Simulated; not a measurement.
Fractional charge and spin in the 6s shell of francium: the spin-up occupation runs from 0 to 1 and the spin-down occupation from 0 to 1; the fullest corner is Fr+, [Xe] 4f14 5d10 6p6 6s(up 1, down 1). All-electron calculation, scalar-relativistic Kohn-Sham, PBE, spin-polarised, spherical densities, point nucleus. Program: a radial shooting solver on a logarithmic mesh with Libxc functionals. Energy (eV) above the fullest corner. The planes named below are the two flat planes that join the four corners, with an edge along up + down = one added electron.

down \ up,0,0.25,0.5,0.75,1
0,89.888,76.100,63.031,50.672,39.017
0.25,76.100,63.083,50.776,39.169,28.255
0.5,63.031,50.776,39.220,28.355,18.172
0.75,50.672,39.169,28.355,18.221,8.757
1,39.017,28.255,18.172,8.757,0.000

Corners above the fullest one (they belong to Fr2+ and the next ion): (up 1, down 0) 39.017 eV, (up 0, down 1) 39.017 eV, (up 0, down 0) 89.888 eV. With half an added electron in each spin the energy lies 0.203 eV from the planes, and with half an added electron in spin up alone -1.422 eV. The planes are only a guide here: the flat-plane condition holds for ground states with one frontier orbital, while this shell lies below other occupied shells, so the corners above the fullest one are inner-hole states and not the ground states of those ions.

Run times: 15 timed runs behind this took 0.28 to 0.3 s of wall time each (median 0.29 s), on one thread (processor not recorded).
